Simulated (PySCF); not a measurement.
Trends in electronic spectra. Method: TDDFT wB97X-D/def2-SVPD, vertical, gas phase, core orbitals frozen in the response in PySCF. Geometries: GFN2-xTB; one conformer of each isolated species. Triplets are in the Tamm–Dancoff approximation. 'Strongest' means the level of largest summed f among the lowest 8 singlets; it needn't be the same kind of state in each.

Question: Rank by computed LUMO energy, lowest first.
A. `N#CC[C@H]1C=CC1=O`
B. `F[C@H](C[SiH3])[SiH2]S`
C. `C[SiH2][Si@@H](F)SC`
D. `C#C[Si@H](P)[Si](F)(F)F`
E. `FC[C@H]([SiH3])[SiH2]S`

Answer: A (-0.29 eV), D (0.37 eV), C (1.05 eV), B (1.43 eV), E (1.65 eV).

```csv
SMILES,LUMO (eV),T1 (eV),first f ≥ 0.01 (nm),α (au),strongest (eV),gap (eV),S1 mainly
N#CC[C@H]1C=CC1=O,-0.29,3.57,204,71.8,6.07,9.49,H→L (94%)
C#C[Si@H](P)[Si](F)(F)F,0.37,4.93,208,98.1,5.96,10.18,H→L+1 (41%)
C[SiH2][Si@@H](F)SC,1.05,5.02,210,101.2,7.14,9.84,H→L (86%)
F[C@H](C[SiH3])[SiH2]S,1.43,5.92,197,97.9,7.87,10.86,H→L (60%)
FC[C@H]([SiH3])[SiH2]S,1.65,5.90,195,98.2,7.91,10.84,H→L+1 (45%)
```

H and L stand for HOMO and LUMO.

- `N#CC[C@H]1C=CC1=O`: Löwdin shares by element: HOMO oxygen 52%, carbon 38% or more; LUMO carbon 67% or more, oxygen 18%.
- `C#C[Si@H](P)[Si](F)(F)F`: Löwdin shares by element: HOMO phosphorus 53%, carbon 25%, silicon 8% or more; LUMO silicon 39%, phosphorus 19%, carbon 12% or more (atoms not listed hold the other 30%).
- `C[SiH2][Si@@H](F)SC`: Löwdin shares by element: HOMO sulfur 71%, carbon 10% or more, silicon 9% or more; LUMO silicon 49%, sulfur 17%, fluorine 6% (atoms not listed hold the other 28%).
- `F[C@H](C[SiH3])[SiH2]S`: Löwdin shares by element: HOMO sulfur 75%, silicon 11% or more, hydrogen 6% or more; LUMO sulfur 39%, silicon 20% or more, hydrogen 15% or more (atoms not listed hold the other 25%).
- `FC[C@H]([SiH3])[SiH2]S`: Löwdin shares by element: HOMO sulfur 75%, silicon 11% or more, hydrogen 6% or more; LUMO sulfur 40%, silicon 20% or more, hydrogen 15% or more (atoms not listed hold the other 26%).

Timing: 5 timed runs behind this (TDDFT wB97X-D/def2-SVPD; inputs of 12 to 15 atoms) needed 38 to 97 s of wall time each (median 41 s), on one thread of Arm Neoverse N1 or Arm Neoverse V2 (where recorded). Some hosts were shared with other jobs, which can slow a run.
